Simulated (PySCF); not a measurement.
Run record: geometry optimisation, Ag(CO)I (`[O+]#[C-]->[Ag][I]`).

Method: PBE0-D3(BJ)/def2-SVP geometry optimisation, gas phase, def2 core potentials past Kr (PySCF 2.14.0). Start geometry: GFN2-xTB. A driver script takes a list of jobs; this job's settings line and coordinates (Å) are shown.

Input:
```
{"job": {"xc": "PBE0", "basis": "def2-SVP", "d3": "d3bj", "grid": 1, "maxiter": 40, "kind": "geom"}, "charge": 0, "multiplicity": 1}
Ag    -0.025030     0.018900    -0.629050
C     -0.018990     0.012870     1.337340
O      0.031130    -0.024430     2.466780
I      0.012890    -0.007340    -3.175070
```

Give the output.

```
step   0  E = -557.84573643  max force = 0.022933
step   1  E = -557.84657065  max force = 0.007385
step   2  E = -557.84668723  max force = 0.000504
step   3  E = -557.84669760  max force = 0.000405
step   4  E = -557.84670417  max force = 0.000421
step   5  E = -557.84671299  max force = 0.000388
optimisation converged
```

Energies in Eh; «max force» is the largest Cartesian gradient component in Eh/bohr.

Give the first gradient maximum in eV/Å.

With 1 Eh/bohr = 51.422 eV/Å, 1.179 eV/Å.

Summary of the converged run: final energy -557.84671 Eh after 5 steps; dipole 5.69 D.

On an Arm Neoverse V1 with one thread, shared host, this took 22 s of wall time.
Labels such as C1 count atoms from 1, the log's own numbers from 0.
